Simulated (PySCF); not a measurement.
Match the calculated data to a structure.

All candidates are C7H15NO2.

| technique | computed result |
| --- | --- |
| 1H NMR | chemical shifts (computed TMS as zero) by class: 5.93 (1 H), 3.78 (1 H), 3.36 (1 H), 3.10 (3 H), 1.29 (3 H), 1.19 (3 H), 1.14 (3 H) ppm [GIAO PBE0/pcSseg-1] |
| NMR, other nuclei | isotropic shieldings of nuclei other than C and H, by class: 155 (1 N), -57 (1 O), 245 (1 O) ppm [GIAO PBE0/pcSseg-1] |
| Dipole | 3.02 D [PBE0/pcSseg-1] |
| Rotational structure | rotational constants A, B, C: 1.740, 0.888, 0.724 GHz [GFN2-xTB] |
| 13C NMR | chemical shifts (computed TMS as zero) by class: 175.6 (1 C), 79.4 (1 C), 73.6 (1 C), 26.1 (1 C), 25.5 (1 C), 23.2 (1 C), 21.8 (1 C) ppm [GIAO PBE0/pcSseg-1] |

Gas-phase values; electronic properties from PySCF, density fitting. Levels stand in brackets. The structure is a single GFN2-xTB conformer in the gas phase; no vibrational or solvent corrections. Each NMR value is the plain mean over a class of atoms that symmetry, rotation or inversion makes alike.

Question: Which candidate is it?
A. `CNC(=O)CCOC(C)C`
B. `CCC[C@](C)(OC)C(N)=O`
C. `CNC(=O)[C@H](C)OC(C)C`

Answer: C. It is `CNC(=O)[C@H](C)OC(C)C`. Numbering: `[CH3:1][NH:2][C:3](=[O:4])[C@H:5]([CH3:6])[O:7][CH:8]([CH3:9])[CH3:10]`. Its formula, C7H15NO2, gives 1 degree of unsaturation: 0 rings and 1 π bond in the structure found. 7 carbons fall into 7 classes; from least to most shielded: amide carbonyl carbon [C3] (175.6 ppm), sp3 carbon bound to oxygen [C5] (79.4 ppm), sp3 carbon bound to oxygen [C8] (73.6 ppm), methyl carbon [C9] (26.1 ppm), N-methyl carbon [C1] (25.5 ppm), methyl carbon [C6] (23.2 ppm), methyl carbon [C10] (21.8 ppm). Hydrogen classes from least to most shielded: 1 H on an amide nitrogen, N2 (5.93 ppm), 1 H on an sp3 carbon bound to oxygen, C5 (3.78 ppm), 1 H on an sp3 carbon bound to oxygen, C8 (3.36 ppm), 3 H on an N-methyl carbon, C1 (3.10 ppm, a mean of values up to 1.8 ppm apart in this geometry), 3 H on a methyl carbon, C6 (1.29 ppm), 3 H on a methyl carbon, C9 (1.19 ppm), 3 H on a methyl carbon, C10 (1.14 ppm, a mean of values up to 0.9 ppm apart in this geometry). The other shieldings belong to: 155 ppm, amide nitrogen [N2]; -57 ppm, amide oxygen [O4]; 245 ppm, ether oxygen [O7]. The optimised geometry has point group C1 and is an asymmetric top.

The others, at the same levels:
- `CCC[C@](C)(OC)C(N)=O` fails: its computed 13C shifts are 176.3 (1 C), 84.3 (1 C), 54.8 (1 C), 47.9 (1 C), 22.1 (1 C), 21.3 (1 C), 16.6 (1 C) ppm, 1H shifts are 6.09 (1 H), 4.61 (1 H), 3.46 (3 H), 1.68 (1 H), 1.55 (1 H), 1.43 (3 H), 1.39 (1 H), 1.29 (1 H), 0.96 (3 H) ppm and rotational constant A is 1.585 GHz (against 1.740 GHz).
- `CNC(=O)CCOC(C)C` fails: it has 6 carbon classes against 7; its computed 13C shifts are 171.8 (1 C), 76.6 (1 C), 69.9 (1 C), 41.0 (1 C), 25.3 (1 C), 23.8 (2 C) ppm, 1H shifts are 6.51 (1 H), 3.67 (2 H), 3.52 (1 H), 3.02 (3 H), 2.34 (2 H), 1.24 (6 H) ppm and rotational constant A is 2.151 GHz (against 1.740 GHz).

Each candidate is one conformer, not necessarily the lowest. Dipoles, sizes and rotational constants follow the conformer. The torsions of the flexible species, by atom-mapped SMILES:
- `[CH3:1][NH:2][C:3](=[O:4])[C@H:5]([CH3:6])[O:7][CH:8]([CH3:9])[CH3:10]`: C1–N2–C3–O4 -1°, N2–C3–C5–C6 89°, C3–C5–O7–C8 -79°, C5–O7–C8–C9 154°

The conformers of `CCC[C@](C)(OC)C(N)=O` and `CNC(=O)CCOC(C)C` aren't listed.

Timing: 3 timed runs behind this (PBE0/pcSseg-1 NMR shielding; inputs of 25 atoms) took 46 to 62 s of wall time each, on one thread of Arm Neoverse V1 (where recorded). Some hosts were shared, so the times are rough.
